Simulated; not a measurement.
Values are calculated unless marked as measured or tabulated.
Kinetic energies: the exact non-interacting value of the Kohn-Sham orbitals and orbital-free approximations, as 100 (|E| - |E exact|)/|E exact|, negative where the magnitude is too small. Species: P4+ [Ne] 3s1; Pb3+ [Xe] 4f14 5d10 6s1; Rf4+ [Rn] 5f14; Zn+ [Ar] 3d10 4s1; Pd [Kr] 4d10. Code: a radial shooting solver on a logarithmic mesh with Libxc functionals. Model: non-relativistic Kohn-Sham, PBE, spin-polarised, spherical densities, point nucleus. Every spin shell is full or empty, so the densities are truly spherical. Functionals are evaluated on that one density, not self-consistently.

functional,P4+,Pb3+,Rf4+,Zn+,Pd
exact (hartree),336.633,19521.5,34333.0,1777.61,4937.64
Thomas-Fermi,-7.40,-4.58,-4.23,-6.35,-5.43
von Weizsacker,-37.10,-64.89,-67.60,-50.63,-57.29
TF + vW,+55.51,+30.54,+28.17,+43.01,+37.28
TF + vW/9,-0.41,-0.67,-0.63,-0.87,-0.68
TF + vW/5,+5.18,+2.45,+2.25,+3.52,+3.12
LC94,+0.24,+0.03,+0.04,-0.11,+0.07
APBEK,+0.37,+0.05,+0.06,-0.02,+0.13
revAPBEK,+0.75,+0.19,+0.18,+0.22,+0.32
Perdew 92,-0.39,-0.67,-0.62,-0.86,-0.67
Pearson,-1.60,-0.83,-0.75,-1.29,-0.94
LKT,+32.19,+15.77,+14.43,+23.36,+19.81
PG1,+26.24,+12.29,+11.22,+18.50,+15.58
DePristo-Kress,+0.17,-0.19,-0.19,-0.19,-0.08
Ernzerhof,+0.34,-0.47,-0.45,-0.48,-0.39

Cost: 5 timed runs behind this took 0.13 to 0.36 s of wall time each (median 0.24 s), on one thread (processor not recorded).
